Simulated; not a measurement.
Reactions of `[CH3][Mo]([F])(=[S])=[S]`.

Computed with an electronic-structure code on PBE0-D4/def2-TZVP structures; ΔE is electronic, products minus reactants. CCSD(T)/CBS adds triple-zeta CCSD(T) − MP2 to the extrapolated MP2 energy (def2 sets, frozen cores). This one scheme is used for every species. Double bonds are as drawn, so ΔE can hold a change between cis and trans. Functionals use def2-TZVPP. def2 core potentials past Kr. For Mo outer-core shells are correlated without core-valence functions, which leaves a few kJ/mol of doubt a bond. One conformer a species, not always the lowest.

```
                                                                                                                       reaction  CCSD/CBS(def2) (eV)  ωB97X-V (eV)
                                         `[CH3][Mo]([F])(=[S])=[S]` + `C/N=C(/O)Cl` → `[OH][Mo]([F])(=[S])=[S]` + `C/N=C(/C)Cl`                -1.03         -1.08
                                                          `[CH3][Mo]([F])(=[S])=[S]` + NH₃ → `[CH3][Mo]([NH2])(=[S])=[S]` + H–F                 0.32          0.46
`[CH3][Mo]([F])(=[S])=[S]` + `CC(=O)O[Si](Cl)(OC(C)=O)OC(C)=O` → `[CH3][Mo](=[S])(=[S])[Cl]` + `CC(=O)O[Si](F)(OC(C)=O)OC(C)=O`                -0.78         -0.57
                                                `[CH3][Mo]([F])(=[S])=[S]` + `NC1C=C1` → `[NH2][Mo]([F])(=[S])=[S]` + `CC1C=C1`                -0.98         -1.05
```

**Question.** Give the CCSD(T)/CBS values in the same order. (An estimate is asked.)

**Answer.** Computed: -1.09, 0.31, -0.78, -1.03 eV.

Largest T1 diagnostic: 0.025, for `[CH3][Mo]([F])(=[S])=[S]`, so its coupled-cluster energy is less sure.

Wall times of runs on species here (2 to 23 atoms): PBE0-D4/def2-TZVPP single point (13 runs), 0.15 to 4.8 s each on 2 to 11 threads, plus one NVIDIA H100 GPU for 2 of the runs; PBE0-D4/def2-TZVP vibrational analysis (11 runs), 1.2 s to 3.4 min each on 2 to 4 threads. They ran on various AMD EPYC, Arm Neoverse and Intel Xeon processors (where recorded). Some hosts were shared with other jobs. The program was a development build.
